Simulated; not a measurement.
Lv7+, 109 electrons, occupied as [Rn] 5f(5/2: 6, 7/2: 7) 6d10 (not the ground configuration).

All-electron calculation, Dirac Kohn-Sham, relativistic LDA (MacDonald-Vosko exchange, VWN5 correlation), spin-unpolarised, spherical densities, finite nucleus; Fermi nuclear charge, rms radius 6.12 fm (estimated from 0.836 A^(1/3) + 0.57 fm). Program: a radial shooting solver on a logarithmic mesh with Libxc functionals.

Energy parts (Ry):
| part | energy |
|---|---|
| total | -104044.0685 |
| kinetic | 154012.4111 |
| electron-nucleus | -292786.8484 |
| Hartree | 35829.9175 |
| exchange-correlation | -1099.5487 |

Orbitals (lengths in bohr, moments of r in powers of bohr; <r^-3> diverges for s and p1/2; r(90%) holds 90 % of the orbital's charge):
\begin{tabular}{lrrrrrr}
orbital & occ. & eigenvalue (Ry) & <1/r> & <r^-3> & r(90%) & small-component weight \\ \hline
1s1/2 & 2 & -15366.78 & 202.7 & - & 0.0177 & 2.24e-01 \\
2s1/2 & 2 & -3185.269 & 55.07 & - & 0.0614 & 5.58e-02 \\
2p1/2 & 2 & -3114.898 & 56.29 & - & 0.0513 & 5.67e-02 \\
2p3/2 & 4 & -2156.915 & 29.88 & 83950 & 0.0701 & 4.16e-02 \\
3s1/2 & 2 & -867.3762 & 19.08 & - & 0.150 & 1.97e-02 \\
3p1/2 & 2 & -831.0491 & 19.28 & - & 0.142 & 1.98e-02 \\
3p3/2 & 4 & -597.4802 & 12.24 & 23240 & 0.177 & 1.53e-02 \\
3d3/2 & 4 & -539.0101 & 12.15 & 4236 & 0.156 & 1.52e-02 \\
3d5/2 & 6 & -500.6924 & 11.19 & 2732 & 0.164 & 1.43e-02 \\
4s1/2 & 2 & -257.8281 & 8.073 & - & 0.310 & 7.76e-03 \\
4p1/2 & 2 & -239.4945 & 8.044 & - & 0.307 & 7.71e-03 \\
4p3/2 & 4 & -172.0246 & 5.653 & 6934 & 0.369 & 5.96e-03 \\
4d3/2 & 4 & -143.2165 & 5.493 & 1246 & 0.364 & 5.73e-03 \\
4d5/2 & 6 & -132.6897 & 5.145 & 772.3 & 0.380 & 5.39e-03 \\
4f5/2 & 6 & -94.78141 & 4.943 & 213.3 & 0.360 & 5.04e-03 \\
4f7/2 & 8 & -91.63056 & 4.813 & 191.7 & 0.367 & 4.90e-03 \\
5s1/2 & 2 & -74.85859 & 3.746 & - & 0.596 & 3.02e-03 \\
5p1/2 & 2 & -66.40661 & 3.659 & - & 0.607 & 2.92e-03 \\
5p3/2 & 4 & -46.40568 & 2.732 & 2053 & 0.727 & 2.20e-03 \\
5d3/2 & 4 & -34.00382 & 2.540 & 338.8 & 0.774 & 1.96e-03 \\
5d5/2 & 6 & -31.21362 & 2.396 & 205.6 & 0.808 & 1.82e-03 \\
6s1/2 & 2 & -20.34333 & 1.716 & - & 1.17 & 9.79e-04 \\
6p1/2 & 2 & -17.06834 & 1.617 & - & 1.24 & 8.88e-04 \\
5f5/2 & 6 & -16.29280 & 2.067 & 44.84 & 0.934 & 1.41e-03 \\
5f7/2 & 7 & -15.65017 & 2.015 & 39.70 & 0.955 & 1.36e-03 \\
6p3/2 & 4 & -12.29984 & 1.230 & 469.5 & 1.52 & 6.11e-04 \\
6d3/2 & 4 & -8.24797 & 1.031 & 60.79 & 1.81 & 4.42e-04 \\
6d5/2 & 6 & -7.75635 & 0.9728 & 36.02 & 1.90 & 4.02e-04 \\
\end{tabular}

The highest occupied level is 6d5/2 at -105.53 eV. Summed over all electrons, <r^2> = 41.51 bohr^2, which gives a Langevin (diamagnetic) susceptibility term of -32.9 x 10^-6 cm^3/mol. The electron density at the nucleus is 4.927e+07 e/bohr^3.

Run time: the run behind this took 0.26 s of wall time on one thread (processor not recorded).
